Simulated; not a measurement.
Species: U5+. Configuration: [Rn] 5f1 (the NIST ground configuration).

Method: scalar-relativistic Kohn-Sham, LDA (Slater exchange, Perdew-Wang correlation), spin-polarised, spherical densities, finite nucleus; open shells are filled with parallel spins first (spin-orbit coupling, left out, can overturn this in heavy ions); Fermi nuclear charge, rms radius 5.8571 fm; computed with a radial shooting solver on a logarithmic mesh with Libxc functionals.

Energy parts (Ry):
total: -55886.3375
kinetic: 65612.5364
electron-nucleus: -141039.5100
Hartree: 20452.3576
exchange-correlation: -911.7216

Orbitals (lengths in bohr, moments of r in powers of bohr; <r^-3> diverges for s and p1/2):
orbital,occ.,eigenvalue (Ry),<1/r>,<r^4>,<r^2>,<r^-3>
1s down,1,-8517.786,122.4,1.965e-07,0.0002623,-
1s up,1,-8517.786,122.4,1.965e-07,0.0002623,-
2s up,1,-1596.349,28.87,0.00002691,0.003918,-
2s down,1,-1596.348,28.87,0.00002691,0.003918,-
2p up,3,-1328.586,24.15,0.00002443,0.003498,47450
2p down,3,-1328.585,24.15,0.00002443,0.003498,47450
3s up,1,-406.2331,10.65,0.0009493,0.02509,-
3s down,1,-406.2253,10.65,0.0009493,0.02509,-
3p up,3,-331.8579,9.315,0.001130,0.02687,11510
3p down,3,-331.8499,9.316,0.001130,0.02687,11510
3d up,5,-266.9600,8.646,0.0008717,0.02237,1280
3d down,5,-266.9536,8.646,0.0008717,0.02237,1280
4s up,1,-106.5746,4.649,0.01921,0.1159,-
4s down,1,-106.5687,4.649,0.01921,0.1159,-
4p up,3,-82.25391,4.091,0.02666,0.1352,3027
4p down,3,-82.24850,4.091,0.02665,0.1352,3027
4d up,5,-57.68454,3.697,0.03351,0.1476,306.9
4d down,5,-57.67863,3.697,0.03350,0.1476,306.9
4f up,7,-31.63034,3.354,0.03866,0.1472,68.53
4f down,7,-31.62199,3.354,0.03862,0.1471,68.53
5s up,1,-26.94407,2.102,0.3442,0.4958,-
5s down,1,-26.91648,2.103,0.3435,0.4954,-
5p up,3,-19.37724,1.816,0.5639,0.6292,723.7
5p down,3,-19.34202,1.817,0.5627,0.6285,725.0
5d up,5,-11.37776,1.512,1.128,0.8684,60.25
5d down,5,-11.33494,1.513,1.127,0.8675,60.39
6s up,1,-7.31318,0.9342,6.933,2.229,-
6s down,1,-7.27084,0.9325,6.980,2.236,-
6p up,3,-5.30475,0.7752,13.73,3.122,142.3
6p down,3,-5.27163,0.7727,13.87,3.137,141.1
5f up,1,-4.09822,1.030,6.031,1.857,6.977
5f down,0,-4.05376,1.028,6.133,1.869,6.959

The highest occupied level is 5f up at -55.759 eV. For comparison, the ionisation energy in NIST's Atomic Spectra Database is 62 eV (semi-empirical). In exact Kohn-Sham theory the highest level is minus the ionisation energy, but local and semilocal functionals leave it too shallow, through self-interaction and a potential that decays too fast; potentials with the right tail come closer. The spin density at the nucleus is -3.030 e/bohr^3 (1s 0.009, 2s -0.419, 3s -1.954, 4s 1.496, 5s -9.337, 6s 7.175). The electron density at the nucleus is 6.736e+06 e/bohr^3 (large components only). The density falls to 0.001 e/bohr^3 at r = 3.29 bohr. Spin moment in Bohr magnetons: 1.

Run time: the calculation behind this took 0.28 s (wall time) on one thread (processor not recorded).
